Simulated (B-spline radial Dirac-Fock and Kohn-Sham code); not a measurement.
Calculated with a radial atomic solver, using ΔSCF Dirac-Fock with Breit, self-energy and vacuum polarisation, finite nucleus, configuration average. Free atoms and ions in their tabulated ground configurations, energies from the vacuum level.

**Question.** Order these levels by binding energy, lowest first.
A. Bk⁷⁺ 3d3/2
B. Am⁺ 3d3/2
C. Au 3d3/2
D. Ac²⁺ 3p1/2
E. Rn⁶⁺ 3d5/2
F. Am⁷⁺ 3d3/2

**Answer.** C (2299.3 eV), E (2967.7 eV), B (4109.0 eV), F (4210.7 eV), A (4476.1 eV), D (4685.4 eV).
